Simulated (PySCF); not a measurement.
Gas-phase equilibrium of 1 mol NH3, 6.5 mol H2 at 1600 K and 1.01 bar, among 8 species (NH, N2, H, H2, N2H2, N, NH3, NH2). Only gases are allowed; each row takes one source of thermochemistry for all species, and Cantera finds the minimum.

Method: PySCF energies plus ideal-gas RRHO corrections (1 bar). Table values come from the NASA 1993 polynomials. † marks an energy on the PBE0/def2-TZVP geometry and frequencies. MP2 freezes the core. Open shells (unrestricted) among the columns below: H (multiplicity 2); the rest are closed-shell singlets. MP2 isn't extrapolated to the basis-set limit. The harmonic model lacks anharmonicity and excited electronic states, which grow with temperature; levels with a mode under 35 cm⁻¹ are left out.

Molecules larger than those listed are left out. Table species left out: N2H4.

Mole fractions:

| thermochemistry | x H2 | x N2 | x NH3 | x H |
|---|---|---|---|---|
| table | 0.94 | 0.059 | 1.0e-5 | 5.2e-5 |
| MP2/def2-SVP† | 0.94 | 0.059 | 1.6e-6 | 0.00032 |
| MP2/def2-TZVPP† | 0.94 | 0.059 | 6.3e-6 | 0.00014 |
| PBE0/def2-QZVP† | 0.94 | 0.059 | 6.5e-5 | 0.00012 |
| PBE0/def2-SVP† | 0.94 | 0.059 | 3.4e-5 | 0.00017 |
| LDA/def2-TZVP† | 0.94 | 0.059 | 0.00040 | 3.2e-5 |
| ωB97X-V/def2-TZVP† | 0.94 | 0.059 | 1.0e-5 | 7.5e-5 |
The most sensitive of these is NH3: it spans a factor of 10^2.4 over these rows; at this temperature one factor of ten is RT ln 10 = 31 kJ/mol.
